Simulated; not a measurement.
Reactions of `[NH2][AlH][GeH2][F]`.

Calculated with an electronic-structure code (gas phase, PBE0-D4/def2-TZVP geometries, no zero-point term in ΔE). CCSD(T)/CBS adds triple-zeta CCSD(T) − MP2 to the extrapolated MP2 energy (def2 sets, frozen cores). This one scheme is used for every species. Functionals use def2-TZVPP. For Ga, Ge outer-core shells are correlated without core-valence functions, which leaves a few kJ/mol of doubt a bond. Scalar relativity is left out up to krypton. Each species was taken in one conformer, which may not be the lowest.

| reaction | PBE-D4 (kJ/mol) |
| --- | --- |
| `[NH2][AlH][GeH2][F]` + `[GaH3]` → `[F][GeH2][GaH2]` + `[NH2][AlH2]` | -4 |
| `[NH2][AlH][GeH2][F]` + `CCC` → `C[CH](C)[AlH][NH2]` + `[F][GeH3]` | 60 |
| `[NH2][AlH][GeH2][F]` + `[SiH3]Cl` → `[F][GeH2][SiH2]Cl` + `[NH2][AlH2]` | 21 |
| `[NH2][AlH][GeH2][F]` + H₂O → `[OH][GeH2][F]` + `[NH2][AlH2]` | 0 |
| `[NH2][AlH][GeH2][F]` + SiH₄ → `[NH2][AlH][SiH3]` + `[F][GeH3]` | 20 |
| `[NH2][AlH][GeH2][F]` + H–F → `[F][GeH2][F]` + `[NH2][AlH2]` | -28 |

Question: Give the CCSD(T)/CBS values in the same order. (An estimate is asked.)

Answer: The calculation gave: -7, 53, 22, -12, 23, -37 kJ/mol.

Largest T1 diagnostic: 0.013, for `[GaH3]`.

Wall-clock times of runs on species here: PBE0-D4/def2-TZVP vibrational analysis (15 runs), 0.8 s to 3.3 min each. They ran on 2 to 4 threads of AMD EPYC 7B13 or AMD EPYC 7R13 (where recorded), plus one NVIDIA H100 GPU for one of the runs. Some shared hosts and GPUs; development build.
